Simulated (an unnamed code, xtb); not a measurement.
One start relaxed at several levels (xtb for GFN2-xTB, else the unnamed code in def2-TZVP with def2 ECPs; correlated levels with the program's default frozen cores; the unnamed code runs restricted): [HOSn]+ (intended: SMILES [OH+]=[Sn]), bond O1-H3 stretched by 0.5 A.

```xyz
3

O      0.0207    -0.1190     0.1011
Sn    -0.1213     1.3304    -1.1915
H      0.1006    -1.2112     1.0904
```
Charge +1, spin multiplicity 1.

The start has about C∞v symmetry, which a relaxation tends to keep; saddle points are then followed down their imaginary modes, and whether a run stops on one can hang on numerical noise. Bonds are judged by distance (1.2 times the sum of covalent radii, 1.32 for bridging hydrogen, 1.5 where pieces are held stiffly; atoms across a flat four-ring of two O, N, S or halogen bridges, and doubly bridged s-block atoms, are not joined).

| level | first stationary point | lowering from it (kcal/mol) | final structure | point group | O–Sn bonds (Å) | O–H bonds (Å) | lowest mode (cm⁻¹) | rough cost (core-s, shared machine) |
|---|---|---|---|---|---|---|---|---|
| GFN2-xTB | minimum | 0.0 | same bonds | C∞v | 1.944 | 0.976 | 481 | - |
| HF | saddle of order 2, 53i, 50i cm⁻¹ | 0.0 | same bonds | Cs | 1.845 | 0.943 | 81 | 30 |
| MP2 | minimum | 0.0 | same bonds | C∞v | 1.860 | 0.967 | 117 | 50 |
| CCSD(T) | minimum | 0.0 | same bonds | C∞v | 1.862 | 0.965 | 70 | 500 |

HF: At the first point: The linear ion is a closed-shell ¹Σ⁺ state, so its two bending modes are degenerate by symmetry and the small split between them is numerical. The bend is nearly flat: the slightly bent final structure has practically the same energy, so these runs do not settle whether the HF minimum is linear or bent.
The multiplicity was held at 1 at every level; other spin states were not compared.
CCSD(T): Frozen orbitals beyond the core potentials: 5.
